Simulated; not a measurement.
The numbers below are computed, except where a source is named.
Po, configuration [Hg] 6p4. Level of theory: scalar-relativistic Kohn-Sham, SCAN, spin-polarised, spherical densities, finite nucleus; open shells are filled with parallel spins first (spin-orbit coupling, left out, can overturn this in heavy ions); meta-GGA in the generalised Kohn-Sham scheme; Fermi nuclear charge, rms radius 5.5628 fm (a radial shooting solver on a logarithmic mesh with Libxc functionals).

Normalised radial functions P(r) = r R(r), r in bohr:

r,5p up,6s down
0.0009489,0.0030,0.0377
0.001286,0.0050,0.0463
0.001743,0.0082,0.0562
0.002381,0.0136,0.0672
0.003227,0.0221,0.0779
0.004373,0.0357,0.0869
0.005975,0.0576,0.0915
0.008097,0.0900,0.0871
0.01106,0.1379,0.0683
0.01499,0.1994,0.0313
0.02032,0.2691,-0.0244
0.02776,0.3268,-0.0903
0.03762,0.3275,-0.1358
0.05139,0.2138,-0.1210
0.06965,-0.0349,-0.0199
0.0944,-0.3385,0.1286
0.129,-0.4683,0.1966
0.1748,-0.1820,0.0562
0.2369,0.3979,-0.2020
0.3236,0.6839,-0.2541
0.4386,0.1850,0.0619
0.5992,-0.7596,0.4068
0.812,-1.2385,0.2720
1.101,-0.9893,-0.2699
1.503,-0.4535,-0.7532
2.038,-0.1252,-0.7834
2.762,-0.0201,-0.5043
3.773,-0.0015,-0.2105
5.113,0.0000,-0.0573
6.985,0.0000,-0.0078
9.467,0.0000,-0.0005

5p up: eigenvalue -108.39 eV, 3 radial nodes at r = 0.0672, 0.193, 0.467 bohr, <r> = 0.921 bohr, 90 % of the charge inside 1.32 bohr. 6s down: eigenvalue -16.675 eV, 5 radial nodes at r = 0.0180, 0.0727, 0.187, 0.419, 0.958 bohr, <r> = 2.05 bohr, 90 % of the charge inside 2.98 bohr.

Run time: the calculation behind this took 3.7 s on one thread (processor not recorded).
